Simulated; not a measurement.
An input meant for [SiI3]- (SiI₃⁻) (charge -1, singlet; atoms displaced at random, 0.15 Å in each coordinate).

```yaml
crystal:
  periodic: [false, false, false]
  atoms:
    - {symbol: Si, position_ang: [-0.077320, -0.058523, 0.505317]}
    - {symbol: I, position_ang: [1.419069, -0.041863, -0.110801]}
    - {symbol: I, position_ang: [-0.800901, 1.311693, -0.152037]}
    - {symbol: I, position_ang: [-0.883671, -1.478261, -0.134648]}
basis:
  gaussian: {orbitals: STO-3G}
total_charge: -1
hamiltonian: {xc: {name: r2SCAN50}, dispersion: d4}
output: {forces: true}
```

```sh
$ dft run in.yaml --threads 2 --pin off --events-out ev --progress --plain --max-ram 4352MiB
```

It prints (some lines left out):

```
Functional definition: r2SCAN50
967 factors; integrals over basis functions are off by at most 1.4e-5 eV
mean field evaluation 1: about -567197.7994 eV, gradient 2.2e1 eV
mean field evaluation 2: about -567199.7306 eV, gradient 6.3e0 eV
mean field evaluation 4: about -567199.8688 eV, gradient 5.0e-1 eV
mean field evaluation 8: about -567199.8344 eV, gradient 4.1e-3 eV
mean field -567199.83438279 eV, -20844.2094517112 hartree, gradient 2.8e-5 eV, S^2 0.000000; 0 other end points of the search recorded, 0 dependent functions left out
reference -567199.83438536 eV, -20844.2094518058 hartree; 87, 87 occupied and 3, 3 virtual orbitals, 967 factors
Total energy: -567199.92994271 eV, -20844.2129634734 hartree
Atom 0 at    -0.077320    -0.058523     0.505317 Å, force   -18.166908    -9.620151    55.535683 eV/Å
Atom 1 at     1.419069    -0.041863    -0.110801 Å, force    73.568303    -1.122948   -22.816481 eV/Å
Atom 2 at    -0.800901     1.311693    -0.152037 Å, force   -30.792569    52.124376   -19.054901 eV/Å
Atom 3 at    -0.883671    -1.478261    -0.134648 Å, force   -24.608826   -41.381277   -13.664301 eV/Å
Dipole moment:     0.004096     0.001778    -0.295961 e Å
```

Something in this input is off. What?

The geometry is squeezed to about two thirds of its size. The calculation finished and met its thresholds. The result belongs to that input, not to the species as meant. The highest occupied level of an anion often lies above zero with these methods, and sets without diffuse functions describe the outer electron poorly.

The run behind this (4 atoms in its input) took 6.5 s (wall time) on 2 threads of Arm Neoverse V1. The host was shared with other jobs. The program was a development build.
